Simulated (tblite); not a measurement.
C₆H₇O₂ (charge -1).
SMILES with atom numbers: `[CH2:1]=[CH:2][CH2:3]/[CH:4]=[CH:5]\[C:6](=[O:7])[O-:8]` (hydrogens: H9, H10 on C1; H11 on C2; H12, H13 on C3; H14 on C4; H15 on C5)
Bond orders are those of one Lewis drawing.

Computed with GFN2-xTB (tblite), gas phase: L-BFGS steps from a force-field or distance-geometry start until the largest atomic force falls under 0.01 eV/Å.

Step 17: E = -672.5251 eV
```
atom  x, y, z in Å  |  force x, y, z in eV/Å
C1     -2.8037    0.3141   -0.1263   -0.023   0.002   0.021
C2     -1.5118    0.5523    0.0351   -0.039   0.018  -0.043
C3     -0.4657   -0.4807    0.2493    0.005   0.054   0.019
C4      0.5760   -0.4270   -0.8359   -0.036  -0.055   0.015
C5      1.8539   -0.1526   -0.6297    0.068   0.029  -0.024
C6      2.5875    0.1705    0.6927    0.036   0.021   0.034
O7      1.9308    0.2132    1.7487   -0.130  -0.044  -0.018
O8      3.8056    0.3613    0.5481    0.059   0.006  -0.001
H9     -3.5265    1.1007   -0.2812    0.018   0.024   0.004
H10    -3.2072   -0.6866   -0.0942    0.025  -0.020  -0.002
H11    -1.1412    1.5695   -0.0035   -0.008   0.002  -0.008
H12     0.0718   -0.2714    1.1830    0.046  -0.012   0.019
H13    -0.9232   -1.4747    0.2920    0.015  -0.022  -0.006
H14     0.2108   -0.6358   -1.8446   -0.042  -0.004   0.025
H15     2.5386   -0.1449   -1.4723    0.006   0.002  -0.033
```

Step 18: E = -672.5262 eV
```
atom  x, y, z in Å  |  force x, y, z in eV/Å
C1     -2.8037    0.3135   -0.1250   -0.023   0.005   0.005
C2     -1.5118    0.5515    0.0336   -0.021   0.008  -0.012
C3     -0.4658   -0.4804    0.2513    0.040   0.037  -0.019
C4      0.5752   -0.4298   -0.8352    0.015  -0.012  -0.012
C5      1.8533   -0.1510   -0.6320    0.068   0.016  -0.001
C6      2.5859    0.1704    0.6925    0.023   0.011   0.024
O7      1.9257    0.2099    1.7470   -0.101  -0.036  -0.024
O8      3.8045    0.3613    0.5513    0.033   0.004   0.002
H9     -3.5221    1.1033   -0.2793   -0.016   0.024  -0.002
H10    -3.2080   -0.6866   -0.0958    0.015  -0.025   0.005
H11    -1.1447    1.5698   -0.0046    0.010  -0.001  -0.007
H12     0.0766   -0.2674    1.1819    0.023  -0.020   0.020
H13    -0.9197   -1.4765    0.2946    0.005   0.002   0.010
H14     0.2108   -0.6358   -1.8449   -0.054  -0.017   0.032
H15     2.5394   -0.1441   -1.4742   -0.018   0.004  -0.021
```

Step 19: E = -672.5269 eV
```
atom  x, y, z in Å  |  force x, y, z in eV/Å
C1     -2.8040    0.3131   -0.1240   -0.015   0.006  -0.005
C2     -1.5121    0.5513    0.0326   -0.001  -0.002   0.008
C3     -0.4654   -0.4796    0.2524    0.046   0.013  -0.032
C4      0.5754   -0.4315   -0.8345    0.049   0.022  -0.019
C5      1.8539   -0.1497   -0.6333    0.039   0.001   0.007
C6      2.5858    0.1707    0.6929    0.001  -0.002   0.003
O7      1.9210    0.2074    1.7451   -0.051  -0.025  -0.030
O8      3.8047    0.3614    0.5533    0.002   0.004   0.024
H9     -3.5197    1.1051   -0.2784   -0.035   0.017  -0.004
H10    -3.2077   -0.6872   -0.0965    0.006  -0.020   0.009
H11    -1.1469    1.5704   -0.0056    0.019  -0.002  -0.007
H12     0.0792   -0.2662    1.1821    0.006  -0.019   0.011
H13    -0.9179   -1.4772    0.2954    0.004   0.025   0.018
H14     0.2098   -0.6361   -1.8440   -0.050  -0.024   0.032
H15     2.5395   -0.1439   -1.4762   -0.021   0.006  -0.015
```

Step 20: E = -672.5274 eV
```
atom  x, y, z in Å  |  force x, y, z in eV/Å
C1     -2.8045    0.3130   -0.1234   -0.002   0.006  -0.010
C2     -1.5123    0.5514    0.0320    0.014  -0.006   0.017
C3     -0.4644   -0.4788    0.2526    0.032  -0.005  -0.025
C4      0.5765   -0.4323   -0.8341    0.053   0.040  -0.015
C5      1.8552   -0.1488   -0.6342    0.008  -0.010   0.001
C6      2.5858    0.1709    0.6932   -0.016  -0.013  -0.014
O7      1.9167    0.2052    1.7431   -0.005  -0.014  -0.029
O8      3.8050    0.3616    0.5552   -0.023   0.005   0.045
H9     -3.5187    1.1065   -0.2779   -0.038   0.001  -0.003
H10    -3.2070   -0.6880   -0.0967    0.000  -0.006   0.011
H11    -1.1481    1.5708   -0.0066    0.022  -0.005  -0.007
H12     0.0809   -0.2660    1.1827   -0.006  -0.014   0.000
H13    -0.9168   -1.4770    0.2960    0.008   0.039   0.018
H14     0.2080   -0.6367   -1.8426   -0.036  -0.026   0.026
H15     2.5392   -0.1437   -1.4780   -0.011   0.008  -0.016
```

Task: Estimate the geometry and energy of step 21. (The exact step hangs on the optimiser's Hessian estimate; all steps are aligned on step 20, rigid shifts and turns removed.)

Result: E = -672.5278 eV, largest force 0.062 eV/Å
```
atom  x, y, z in Å  |  force x, y, z in eV/Å
C1     -2.8049    0.3130   -0.1231    0.011   0.004  -0.011
C2     -1.5123    0.5512    0.0317    0.020  -0.005   0.016
C3     -0.4628   -0.4781    0.2524    0.008  -0.009  -0.006
C4      0.5781   -0.4323   -0.8343    0.030   0.042  -0.006
C5      1.8568   -0.1482   -0.6349   -0.014  -0.015  -0.012
C6      2.5854    0.1708    0.6931   -0.023  -0.017  -0.019
O7      1.9128    0.2030    1.7410    0.021  -0.007  -0.018
O8      3.8049    0.3619    0.5577   -0.032   0.006   0.053
H9     -3.5186    1.1078   -0.2775   -0.029  -0.020   0.001
H10    -3.2066   -0.6888   -0.0967   -0.003   0.011   0.011
H11    -1.1486    1.5710   -0.0074    0.021  -0.008  -0.006
H12     0.0824   -0.2659    1.1830   -0.012  -0.007  -0.010
H13    -0.9155   -1.4763    0.2970    0.012   0.039   0.012
H14     0.2058   -0.6378   -1.8410   -0.017  -0.023   0.014
H15     2.5388   -0.1433   -1.4798    0.006   0.009  -0.021
```

The energy changes by -0.0004 eV. The first-order estimate −F·Δx gives -0.0006 eV and the mean of the old and new forces, exact on a quadratic surface, -0.0004 eV. The step makes an angle of 56° with the force vector and moves no atom by more than 0.005 Å.

What follows is the cost of the whole relaxation. Hardware: one thread, Arm Neoverse V1 (aarch64), on a shared host. Cost: 0.34 s wall.
